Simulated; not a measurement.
Cu IV, 26 electrons, occupied as [Ne] 3s2 3p5 3d9 (not the ground configuration). Calculated with a radial shooting solver on a logarithmic mesh with Libxc functionals: non-relativistic Kohn-Sham, PBE, spin-polarised, spherical densities, point nucleus; open shells are filled with parallel spins first.

Local quantities along the radius. ELF = 1/(1 + alpha^2) is the electron localisation function; alpha = (tau - tau_W)/tau_unif compares the Pauli kinetic energy density with that of the uniform gas (summed over spins); 4 pi r^2 rho is in e/bohr; s = |grad rho|/(2 (3 pi^2)^(1/3) rho^(4/3)) is the reduced gradient.

r (bohr)	ELF	alpha	4 pi r^2 rho	s
0.001731	1.000	0.01492	0.5667	0.3800
0.0022	1.000	0.01547	0.8912	0.3834
0.002797	1.000	0.01621	1.391	0.3878
0.003556	1.000	0.01720	2.151	0.3934
0.004485	1.000	0.01850	3.242	0.4004
0.005701	1.000	0.02035	4.883	0.4097
0.007247	0.999	0.02298	7.215	0.4218
0.009213	0.999	0.02683	10.41	0.4376
0.01171	0.999	0.03269	14.55	0.4582
0.01489	0.998	0.04204	19.59	0.4855
0.01893	0.997	0.05790	25.10	0.5215
0.02406	0.993	0.08682	30.29	0.5689
0.03035	0.980	0.1415	33.85	0.6277
0.03858	0.936	0.2617	34.93	0.6997
0.04904	0.781	0.5302	33.04	0.7638
0.06234	0.473	1.055	29.59	0.7549
0.07925	0.287	1.575	27.61	0.5846
0.1007	0.352	1.358	29.86	0.3559
0.1281	0.604	0.8097	35.62	0.2928
0.1628	0.782	0.5285	39.73	0.3798
0.2053	0.794	0.5097	36.91	0.5306
0.261	0.577	0.8555	27.62	0.6907
0.3318	0.242	1.768	19.42	0.6171
0.4218	0.294	1.548	18.43	0.2811
0.5363	0.616	0.7898	21.44	0.2596
0.6817	0.747	0.5813	20.96	0.4175
0.8667	0.705	0.6463	15.21	0.6305
1.102	0.520	0.9613	8.242	0.9223
1.389	0.258	1.695	3.555	1.349
1.766	0.080	3.396	1.174	2.103
2.245	0.017	7.576	0.2941	3.664
2.854	0.002	21.19	0.04921	7.618

On this mesh the ELF has minima near r = 0.079, 0.37 bohr, which separate the shells, and maxima near 0.18 (0.81), 0.68 (0.75).

Timing: the calculation behind this took 0.14 s on one thread (processor not recorded).
